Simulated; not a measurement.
Results of a calculation; reference values are marked as such.
All-electron atom: Cm XV in [Hg] 5f1 6p1 (the NIST ground configuration).

Code: a radial shooting solver on a logarithmic mesh with Libxc functionals. Model: non-relativistic Kohn-Sham, TPSS, spin-polarised, spherical densities, point nucleus; open shells are filled with parallel spins first (spin-orbit coupling, left out, can overturn this in heavy ions); meta-GGA in the generalised Kohn-Sham scheme; relativity is left out, which matters for an element this heavy.

Energy parts (Ry):
| part | energy |
|---|---|
| total | -56684.3981 |
| kinetic | 56674.5193 |
| electron-nucleus | -132918.9425 |
| Hartree | 20472.0284 |
| exchange-correlation | -912.0033 |

Orbitals (lengths in bohr, moments of r in powers of bohr; r(max) is where P^2 peaks):
\begin{tabular}{lrrrr}
orbital & occ. & eigenvalue (Ry) & r(max) & <r^2> \\ \hline
1s up & 1 & -8089.163 & 0.01046 & 0.0003311 \\
1s down & 1 & -8089.157 & 0.01046 & 0.0003311 \\
2s up & 1 & -1430.673 & 0.05649 & 0.005068 \\
2s down & 1 & -1430.670 & 0.05649 & 0.005068 \\
2p up & 3 & -1386.442 & 0.04371 & 0.003718 \\
2p down & 3 & -1386.437 & 0.04371 & 0.003718 \\
3s up & 1 & -379.8372 & 0.1522 & 0.03032 \\
3s down & 1 & -379.8157 & 0.1522 & 0.03032 \\
3p up & 3 & -358.0782 & 0.1425 & 0.02761 \\
3p down & 3 & -358.0573 & 0.1425 & 0.02761 \\
3d up & 5 & -317.5689 & 0.1110 & 0.02081 \\
3d down & 5 & -317.5525 & 0.1110 & 0.02081 \\
4s up & 1 & -111.9001 & 0.3299 & 0.1338 \\
4s down & 1 & -111.8916 & 0.3299 & 0.1338 \\
4p up & 3 & -101.6876 & 0.3262 & 0.1337 \\
4p down & 3 & -101.6772 & 0.3262 & 0.1337 \\
4d up & 5 & -82.66396 & 0.3131 & 0.1312 \\
4d down & 5 & -82.64977 & 0.3131 & 0.1312 \\
4f up & 7 & -56.26772 & 0.2633 & 0.1198 \\
4f down & 7 & -56.24578 & 0.2633 & 0.1198 \\
5s up & 1 & -38.45567 & 0.6664 & 0.5343 \\
5s down & 1 & -38.37815 & 0.6662 & 0.5336 \\
5p up & 3 & -34.30519 & 0.6826 & 0.5714 \\
5p down & 3 & -34.22231 & 0.6823 & 0.5703 \\
5d up & 5 & -26.91304 & 0.7195 & 0.6657 \\
5d down & 5 & -26.81772 & 0.7188 & 0.6635 \\
5f up & 1 & -17.85744 & 0.8055 & 0.9230 \\
5f down & 0 & -17.73710 & 0.8040 & 0.9171 \\
6s up & 1 & -17.61694 & 1.283 & 1.875 \\
6s down & 1 & -17.42832 & 1.281 & 1.879 \\
6p up & 1 & -15.99816 & 1.345 & 2.070 \\
6p down & 0 & -15.81539 & 1.344 & 2.081 \\
6d up & 0 & -13.19621 & 1.490 & 2.560 \\
6d down & 0 & -13.03727 & 1.493 & 2.588 \\
7s up & 0 & -10.21362 & 2.212 & 5.082 \\
7s down & 0 & -10.14523 & 2.212 & 5.091 \\
\end{tabular}

The highest occupied level is 6p up at -217.67 eV. The configuration is held as typed, so some empty levels lie below it. Summed over all electrons, <r^2> = 22.41 bohr^2, which gives a Langevin (diamagnetic) susceptibility term of -17.8 x 10^-6 cm^3/mol. The spin density at the nucleus is -1.1823 e/bohr^3 (1s -0.0986, 2s -0.0216, 3s -0.2761, 4s 0.2013, 5s -0.8662, 6s -0.1210).

The calculation behind this took 0.24 s of wall time on one thread (processor not recorded).
